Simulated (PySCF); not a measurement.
A side-by-side comparison of computed properties.

First species: C5H6F2O.
Z-matrix (Å and degrees, PBE0-D3(BJ)/def2-SVP geometry), rows numbered from 1:
```
F 
C   1  1.3530
F   2  1.3637  1  107.15
C   2  1.4967  1  109.00  3   118.47
C   4  1.3368  2  126.55  1   156.82
C   5  1.4803  4  128.09  2    -0.49
C   6  1.4743  5  121.86  4    60.79
O   7  1.4074  6   58.55  5  -107.25
H   2  1.0978  1  109.12  3  -116.53
H   4  1.0946  2  114.01  1   -26.18
H   5  1.0954  4  117.89  2   178.01
H   6  1.0992  5  114.47  4  -148.72
H   7  1.0970  6  118.48  8   103.84
H   7  1.0972  6  119.42  8  -103.84
```

Second species: C₂H₆Se.
InChI=1S/C2H6Se/c1-2-3/h3H,2H2,1H3

Levels: wB97X-D/def2-SVPD for dipole moment, HOMO energy, LUMO energy, HOMO–LUMO gap, static isotropic polarisability and electronic spatial extent ⟨r²⟩ about the centre of nuclear charge; TDDFT wB97X-D/def2-SVPD for lowest singlet excitation; TDA wB97X-D/def2-SVPD for lowest triplet excitation (Tamm–Dancoff); ΔSCF wB97X-D/def2-SVPD for vertical ionisation energy; PBE0-D3(BJ)/def2-SVP for rotational constant A and rotational constant C. Geometries: PBE0-D3(BJ)/def2-SVP. All species are isolated and taken at one optimised geometry, non-relativistic unless stated; the electronic structure was computed with PySCF and density fitting.

The conformers computed, where there is a choice (atom-mapped SMILES and torsion angles):
- `[F:1][CH:2]([F:3])/[CH:4]=[CH:5]\[C@@H:6]1[CH2:7][O:8]1`: F1–C2–C4–C5 157°, C4–C5–C6–C7 61°
- `[CH3:1][CH2:2][SeH:3]`: H–Se3–C2–C1 -64°

```json
{"property": "dipole moment", "column X": "3.51 D", "column Y": "1.62 D"}
{"property": "HOMO energy", "column X": "-9.76 eV", "column Y": "-8.34 eV"}
{"property": "LUMO energy", "column X": "0.93 eV", "column Y": "1.56 eV"}
{"property": "HOMO–LUMO gap", "column X": "10.69 eV", "column Y": "9.90 eV"}
{"property": "lowest singlet excitation", "column X": "6.56 eV", "column Y": "4.91 eV"}
{"property": "lowest triplet excitation (Tamm–Dancoff)", "column X": "4.15 eV", "column Y": "4.52 eV"}
{"property": "static isotropic polarisability", "column X": "63.6 au", "column Y": "55.8 au"}
{"property": "vertical ionisation energy", "column X": "10.02 eV", "column Y": "8.87 eV"}
{"property": "electronic spatial extent ⟨r²⟩ about the centre of nuclear charge", "column X": "982 bohr²", "column Y": "395 bohr²"}
{"property": "rotational constant A", "column X": "3.888 GHz", "column Y": "27.538 GHz"}
{"property": "rotational constant C", "column X": "1.190 GHz", "column Y": "3.395 GHz"}
```

Task: Which column belongs to which species?

Result: Column X is the first species and column Y the second. The first has 14 atoms and 62 electrons, the second 9 and 52.

Task: How does each property change from the first species to the second?

Result: dipole moment -1.89 D; HOMO energy +1.42 eV; LUMO energy +0.63 eV; HOMO–LUMO gap -0.79 eV; lowest singlet excitation -1.65 eV; lowest triplet excitation (Tamm–Dancoff) +0.37 eV; static isotropic polarisability -7.8 au; vertical ionisation energy -1.15 eV; electronic spatial extent ⟨r²⟩ about the centre of nuclear charge -587 bohr²; rotational constant A +23.650 GHz; rotational constant C +2.205 GHz.

On the first: No computed singlet falls in the visible range (750 to 380 nm, 1.65 to 3.26 eV); S1 lies 3.30 eV above its blue end. The vertical singlet–triplet gap S1 − T1 is 2.41 eV (TDDFT singlet less Tamm–Dancoff triplet; S1: HOMO−1→LUMO, weight 0.88; T1: HOMO→LUMO, weight 0.89).

On the second: The ΔSCF ionisation energy exceeds −ε(HOMO) by 0.53 eV with wB97X-D. S1 lies 4.99 eV below the HOMO–LUMO gap; its leading configuration is HOMO→LUMO, weight 0.85. The calculation is non-relativistic and has no spin–orbit coupling, an omission that weighs most on selenium.

Wall-clock times with 9 to 14 atoms in the input: PBE0-D3(BJ)/def2-SVP geometry optimisation (2 runs), 15 to 73 s each; TDDFT wB97X-D/def2-SVPD (2 runs), 16 s to 2 min each. They ran on one thread (processor not recorded). The times give a sense of scale, and aren't a controlled comparison.
